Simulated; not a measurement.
Values are calculated unless marked as measured or tabulated.
Th I, 90 electrons, occupied as [Rn] 6d2 7s2 (the NIST ground configuration). Level of theory: scalar-relativistic Kohn-Sham, SCAN, spin-polarised, spherical densities, finite nucleus; open shells are filled with parallel spins first (spin-orbit coupling, left out, can overturn this in heavy ions); meta-GGA in the generalised Kohn-Sham scheme; Fermi nuclear charge, rms radius 5.7848 fm (a radial shooting solver on a logarithmic mesh with Libxc functionals).

Normalised radial functions P(r) = r R(r), r in bohr:

| r | 6s up | 7s up |
|---|---|---|
| 0.001246 | 0.0704 | 0.0258 |
| 0.001715 | 0.0849 | 0.0311 |
| 0.002381 | 0.1005 | 0.0368 |
| 0.003279 | 0.1146 | 0.0420 |
| 0.004516 | 0.1242 | 0.0455 |
| 0.006219 | 0.1241 | 0.0455 |
| 0.008564 | 0.1073 | 0.0393 |
| 0.01179 | 0.0659 | 0.0241 |
| 0.01624 | -0.0038 | -0.0014 |
| 0.02237 | -0.0934 | -0.0342 |
| 0.03105 | -0.1728 | -0.0633 |
| 0.04276 | -0.1797 | -0.0658 |
| 0.05888 | -0.0643 | -0.0234 |
| 0.08109 | 0.1435 | 0.0527 |
| 0.1117 | 0.2674 | 0.0978 |
| 0.1538 | 0.0992 | 0.0357 |
| 0.2118 | -0.2660 | -0.0980 |
| 0.2916 | -0.3311 | -0.1194 |
| 0.4049 | 0.1574 | 0.0621 |
| 0.5575 | 0.5504 | 0.1978 |
| 0.7678 | 0.1505 | 0.0297 |
| 1.057 | -0.6657 | -0.2581 |
| 1.456 | -0.9774 | -0.2460 |
| 2.005 | -0.6504 | 0.1347 |
| 2.762 | -0.2356 | 0.5137 |
| 3.803 | -0.0466 | 0.5742 |
| 5.279 | -0.0040 | 0.3731 |
| 7.27 | -0.0001 | 0.1408 |
| 10.01 | 0.0000 | 0.0288 |
| 13.79 | 0.0000 | 0.0029 |

6s up: eigenvalue -46.412 eV, 5 radial nodes at r = 0.0160, 0.0655, 0.168, 0.372, 0.816 bohr, <r> = 1.54 bohr, 90 % of the charge inside 2.18 bohr. 7s up: eigenvalue -5.180 eV, 6 radial nodes at r = 0.0160, 0.0654, 0.168, 0.370, 0.792, 1.82 bohr, <r> = 3.91 bohr, 90 % of the charge inside 5.66 bohr.

Empty levels of this run are not shown, since the potential may be unsettled where no density lies.

Time and hardware: the run behind this needed 0.56 s of wall time on one thread (processor not recorded).
